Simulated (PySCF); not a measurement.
# [Lu(MeCN)]3+ relaxed at several levels

Computed with PySCF 2.14.0, def2-SVP on the ligands, density fitting, scalar-relativistic core potentials, no spin-orbit coupling, vacuum. Each row is relaxed at its own level from the same template. Distances are means of the shortest metal–ligand contacts, charges and spins Mulliken's; removal energies are rigid, with the ligand's formal charge and no counterpoise, so too large; for an anion taken off a cation in vacuum most of it is the attraction of opposite charges, and multiply charged cations can part far more cheaply with an electron moved from ligand to metal. lcecp potentials hold a fixed number of 4f electrons in the core, out of states, spins and gaps. Ligands: MeCN acetonitrile.

```tsv
level	basis on the metal	point group	M–MeCN (Å)	charge on M (e)	removal of one MeCN (eV)	unstable modes (below −25 cm⁻¹)
PBE0	lcecp-1-SVP with ECP60	C3v	2.068	2.29	8.19	0
```

Q: What does the calculation give for PBE, lcecp-1-SVP with ECP60?

A: point group: C3v, M–MeCN (Å): 2.068, charge on M (e): 2.20, removal of one MeCN (eV): 8.59, unstable modes (below −25 cm⁻¹): 0.
```xyz
7

Lu    0.0000    0.0000   -0.4046
N     0.0000    0.0000    1.6638
C    -0.0001    0.0000    2.8700
C    -0.0001    0.0000    4.2649
H    -1.0579    0.0000    4.6639
H     0.5288   -0.9161    4.6640
H     0.5288    0.9161    4.6640
```

One start shape was tried for each, so a minimum needn't be the lowest isomer.

Cost: 8 timed runs behind this (inputs of 7 atoms) needed 0.1 to 83 s of wall time each (median 17 s), on 2 threads of Arm Neoverse V1 or Intel Xeon Platinum 8259CL (Skylake/Cascade Lake). The hosts were shared with other jobs, which can slow a run.
